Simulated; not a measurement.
The numbers below are computed, except where a source is named.
Species: Eu. Configuration: [Xe] 4f7 6p2 (not the ground configuration).

Level of theory: scalar-relativistic Kohn-Sham, Wu-Cohen GGA, spin-polarised, spherical densities, finite nucleus; open shells are filled with parallel spins first (spin-orbit coupling, left out, can overturn this in heavy ions); Fermi nuclear charge, rms radius 5.1115 fm (a radial shooting solver on a logarithmic mesh with Libxc functionals).

Energy parts (hartree):
| part | energy |
|---|---|
| total | -10842.4927 |
| kinetic | 11613.9852 |
| electron-nucleus | -26424.5721 |
| Hartree | 4209.4746 |
| exchange-correlation | -241.3805 |

Orbitals (lengths in bohr, moments of r in powers of bohr; <r^-3> diverges for s and p1/2; r(90%) holds 90 % of the orbital's charge):
orbital,occ.,eigenvalue (hartree),r(90%),<r^-3>,<r^2>
1s up,1,-1777.157,0.0404,-,0.0006795
1s down,1,-1777.157,0.0404,-,0.0006795
2s up,1,-291.8704,0.147,-,0.01068
2s down,1,-291.8685,0.147,-,0.01068
2p up,3,-260.1141,0.137,10780,0.008591
2p down,3,-260.1128,0.137,10780,0.008590
3s up,1,-64.28634,0.366,-,0.07125
3s down,1,-64.20179,0.366,-,0.07113
3p up,3,-54.39935,0.371,2243,0.07137
3p down,3,-54.31543,0.371,2248,0.07124
3d up,5,-41.15198,0.352,303.7,0.06011
3d down,5,-41.08705,0.352,304.4,0.05994
4s up,1,-12.87901,0.814,-,0.3620
4s down,1,-12.67327,0.813,-,0.3619
4p up,3,-9.62679,0.872,497.0,0.4091
4p down,3,-9.42173,0.873,496.7,0.4092
4d up,5,-5.09294,0.984,55.90,0.4973
4d down,5,-4.89009,0.986,55.76,0.4990
4f up,7,-0.23779,1.65,6.920,1.219
4f down,0,-0.06427,1.90,6.405,1.593
5s up,1,-1.76805,1.98,-,2.121
5s down,1,-1.65289,2.02,-,2.192
5p up,3,-0.99039,2.36,66.40,2.952
5p down,3,-0.90180,2.42,61.85,3.087
6p up,2,-0.09329,7.77,4.226,32.10

The highest occupied level is 6p up at -2.539 eV. Spin moment in Bohr magnetons: 9. The density falls to 0.001 e/bohr^3 at r = 5.70 bohr. The spin density at the nucleus is -0.30 e/bohr^3 (1s -0.04, 2s -0.83, 3s -12.95, 4s 0.30, 5s 13.23). The electron density at the nucleus is 6.053e+05 e/bohr^3 (large components only).

The run behind this needed 0.34 s on one thread (processor not recorded).
